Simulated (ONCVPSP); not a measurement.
**LDA (Perdew-Wang 92) ONCV dataset for Fm (Z = 100), fully relativistic all-electron reference.**

ONCVPSP 4.0.1 input, shortened (lines: element, Z, core and valence counts, functional; n l f; lmax; l rc ep ncon nbas qcut; lloc lpopt rc5 dvloc0; l nproj debl; icmod fcfact rcfact), LDA (Perdew-Wang 92), fully relativistic:

```
  Fm 100.00   14    4  -001012      upf
    1    0    2.00
    2    0    2.00
    2    1    6.00
    3    0    2.00
    3    1    6.00
    3    2   10.00
    4    0    2.00
    4    1    6.00
    4    2   10.00
    4    3   14.00
    5    0    2.00
    5    1    6.00
    5    2   10.00
    5    3   11.00
    6    0    2.00
    6    1    6.00
    6    2    1.00
    7    0    2.00
    2
    0    1.90    0.00    4    7    5.80
    1    0.60    0.00    4    8   13.00
    2    3.55    0.00    4    8    4.50
    4    5    0.60    0.00
    0    2    0.60
    1    1    0.40
    2    2    0.70
    3    4.00    1.30
```

Open shells are filled in proportion to 2j + 1.

All-electron outer shells of the reference configuration (LDA (PZ), scalar-relativistic, ld1.x):

```
shell  level (eV)  outermost node (bohr)  outermost maximum (bohr)
   6s      -64.55                   0.66                      1.13
   6p      -28.37                   0.76                      1.38
   5f       -9.82                   0.37                      0.82
   7s       -5.06                   1.48                      3.03
   6d       -1.78                   0.90                      2.16
```

Does this generation succeed?

No. ONCVPSP 4.0.1 stopped with "oncvpsp_r: lschvkbb convergence ERROR, n= 2 l= 1": the bound-state solver with the separable projectors failed. The 6p radius of 0.60 bohr lies inside the outermost node of the all-electron wave at 0.76 bohr.

Time and hardware: the ONCVPSP run behind this lasted 4.1 s of wall time on one thread (processor not recorded).
